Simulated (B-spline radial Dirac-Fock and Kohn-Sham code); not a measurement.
Method: relaxed Dirac-Fock hole states (ΔSCF) with Breit and QED corrections and a finite nucleus. Computed with an atomic code on a B-spline grid. Free atoms and ions in their tabulated ground configurations, energies from the vacuum level.

Q: Order these levels by binding energy, lowest first.
A. Db²⁺ 3d3/2
B. Cm⁷⁺ 3p1/2
C. Mc 3p1/2
D. Ir⁺ 2p3/2
E. Eu⁷⁺ 2s
F. Lv 3d3/2

A: A (5505.4 eV), B (6054.4 eV), F (7350.2 eV), E (8175.7 eV), C (11040.0 eV), D (11235.4 eV).
